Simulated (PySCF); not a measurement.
Work out the structure from these simulated measurements.

Formula: C3H9Cl3GaSb.

| Quantity | Value |
| --- | --- |
| NMR, other nuclei | isotropic shieldings of nuclei other than C and H, by class: 865 (3 Cl), 1439 (1 Ga) ppm [GIAO B3LYP/pcSseg-1 (pcSseg-2 on Ga, def2-TZVP on Sb)] |
| Rotational structure | rotational constants A, B, C: 0.771, 0.407, 0.407 GHz [PBE0-D3(BJ)/def2-SVP] |
| Polarisability | 149.9 au [CAM-B3LYP/def2-SVPD] |
| Triplet | lowest triplet excitation (Tamm–Dancoff): 5.49 eV [TDA CAM-B3LYP/def2-SVPD] |
| 13C NMR | chemical shifts (computed TMS as zero) by class: 1.5 (3 C) ppm [GIAO B3LYP/pcSseg-1 (pcSseg-2 on Ga, def2-TZVP on Sb)] |
| UV, first state | lowest singlet excitation: 6.28 eV (197 nm, f = 0.404) [TDDFT CAM-B3LYP/def2-SVPD] |
| 1H NMR | chemical shifts (computed TMS as zero) by class: 0.97 (9 H) ppm [GIAO B3LYP/pcSseg-1 (pcSseg-2 on Ga, def2-TZVP on Sb)] |

The electronic properties come from PySCF, for the isolated species, density fitting. Levels stand in brackets. Isolated species at its PBE0-D3(BJ)/def2-SVP geometry, gas phase. Atoms past krypton carry effective core potentials; spin–orbit coupling is left out. NMR classes are plain means over equivalent atoms (diastereotopic ones count apart unless rotation or inversion swaps them), as if these changed places fast.

Task: Propose a structure and show how it fits.

Result: 3 carbons fall into 1 class: carbon bonded to Sb and 3 H (1.5 ppm, 3 C). All hydrogens form one class (0.97 ppm): hydrogen on carbon. The other shieldings belong to: 865 ppm, chlorine bonded to Ga; 1439 ppm, gallium bonded to 3 Cl and Sb. By its constants the optimised geometry is a nearly prolate symmetric top. Structure: Ga(SbMe3)Cl3 (`[CH3][Sb]([CH3])([CH3])->[Ga]([Cl])([Cl])[Cl]`). The assignments are read from this structure; whether some other isomer fits the data as well wasn't checked. NMR values of atoms bound to Sb lack the spin–orbit term that these neighbours bring.

Timing: 3 timed runs behind this (inputs of 17 atoms) took 3.5 to 16 min of wall time each, on one thread of Intel Xeon at 2.5 GHz. For example: TDDFT CAM-B3LYP/def2-SVPD, 6.1 min; PBE0-D3(BJ)/def2-SVP geometry optimisation, 16 min. The times give a sense of scale, and aren't a controlled comparison. The hosts were shared with other jobs, which can slow a run.
